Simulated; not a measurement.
Results of a calculation; reference values are marked as such.
Ra64+, 24 electrons, occupied as [Ar] 3d6. Code: a radial shooting solver on a logarithmic mesh with Libxc functionals. Model: scalar-relativistic Kohn-Sham, SCAN, spin-unpolarised, spherical densities, finite nucleus; meta-GGA in the generalised Kohn-Sham scheme; Fermi nuclear charge, rms radius 5.7211 fm.

Unscreened Slater integrals over Kohn-Sham orbitals (hartree).

\begin{tabular}{lr}
integral & value \\ \hline
F0(3d,3d) & 6.5596 \\
F2(3d,3d) & 3.3857 \\
F4(3d,3d) & 2.1890 \\
F0(3d,3p) & 6.1092 \\
F2(3d,3p) & 2.9338 \\
G1(3d,3p) & 3.1381 \\
G3(3d,3p) & 2.1000 \\
F0(3d,3s) & 6.1412 \\
G2(3d,3s) & 2.5266 \\
F0(3d,2p) & 8.3142 \\
F2(3d,2p) & 2.4979 \\
G1(3d,2p) & 2.3458 \\
G3(3d,2p) & 1.3496 \\
F0(3p,3p) & 5.8538 \\
F2(3p,3p) & 2.9196 \\
F0(3p,3s) & 5.8691 \\
G1(3p,3s) & 3.8281 \\
F0(3p,2p) & 7.7764 \\
F2(3p,2p) & 1.9719 \\
G0(3p,2p) & 0.79736 \\
G2(3p,2p) & 0.87762 \\
F0(3s,3s) & 5.8977 \\
F0(3s,2p) & 7.7109 \\
G1(3s,2p) & 0.80223 \\
F0(2p,2p) & 16.264 \\
F2(2p,2p) & 7.6475 \\
\end{tabular}

Derived for the open shells (J is the average intra-shell exchange parameter used in DFT+U). 3d: Racah B = F2/49 - 5 F4/441 = 0.04428 hartree, C = 35 F4/441 = 0.1737 hartree, C/B = 3.92, F4/F2 = 0.647, J = (F2 + F4)/14 = 0.3982 hartree.

Timing: the calculation behind this took 0.13 s of wall time on one thread (processor not recorded).
